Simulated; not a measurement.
Calculated with an electronic-structure code (gas phase, PBE0-D4/def2-TZVP geometries, no zero-point term in ΔE). CCSD(T)/CBS adds triple-zeta CCSD(T) − MP2 to the extrapolated MP2 energy (def2 sets, frozen cores). This one scheme is used for every species. DFT in def2-TZVPP. B3LYP here is the variant with VWN-RPA as its local correlation; programs differ in this. HSE06 is defined as in plane-wave codes. One conformer a species, not always the lowest.

Consider the cleavage of the Si–Si bond: `CC[SiH](F)[SiH3]` + `[AlH2][NH][SiH3]` → `[AlH2][N]([SiH3])[SiH3]` + `CC[SiH2]F`.

Question: Is it downhill or uphill in electronic energy at CCSD(T)/CBS, and by how much? (Estimate.)

Answer: Computed: Downhill: ΔE = -60.8 kJ/mol.

Question: What do these levels give: B3LYP-D4, r2SCAN0-D4, HSE06-D4, ωB97M-V, revPBE, BLYP, PBE0, RPA@PBE/def2-TZVPP, MP2/def2-SVP, HF/def2-TZVPP, HF/def2-QZVPP, CCSD/CBS(def2)? (Best estimate.)

Answer: the program gave: B3LYP-D4 -55.4, r2SCAN0-D4 -55.7, HSE06-D4 -46.1, ωB97M-V -62.1, revPBE -32.0, BLYP -43.0, PBE0 -43.3, RPA@PBE/def2-TZVPP -62.4, MP2/def2-SVP -66.1, HF/def2-TZVPP -67.3, HF/def2-QZVPP -69.1, CCSD/CBS(def2) -61.2 kJ/mol.

Largest T1 diagnostic among the species: 0.012.

From PBE to PBE0 (25 % exact exchange), in def2-TZVPP and without D4, ΔE moves by −7.8 kJ/mol. The D4 term adds −5.9 kJ/mol with B3LYP and −2.9 kJ/mol with PBE0; it sums over pairs of atoms, weighted by their polarisabilities, and B3LYP, whose exchange is more repulsive, gets the larger term. Leaving LDA and LC-ωPBE aside and taking each functional with its dispersion term where it has one, the values, not all of them listed here, spread over 25.5 kJ/mol, from BHLYP-D4 to PBE-D4. LDA lies −7.0 kJ/mol from PBE without D4.

Wall times of runs on species here (9 to 14 atoms): LC-wPBE/def2-TZVPP single point (3 runs), 1.9 to 2.8 s each on 2 to 4 threads; BHLYP-D4/def2-TZVPP single point (4 runs), 2.3 to 4.4 s each on 2 to 4 threads; MP2/def2-QZVPP single point (3 runs), 14 to 34 s each on 2 to 4 threads; PBE0-D4/def2-TZVP vibrational analysis (4 runs), 86 s to 4.4 min each on 2 to 4 threads, plus one NVIDIA H100 GPU for one of the runs. They ran on various AMD EPYC, Arm Neoverse and Intel Xeon processors. The hosts and some GPUs were shared, and the program was a development build.
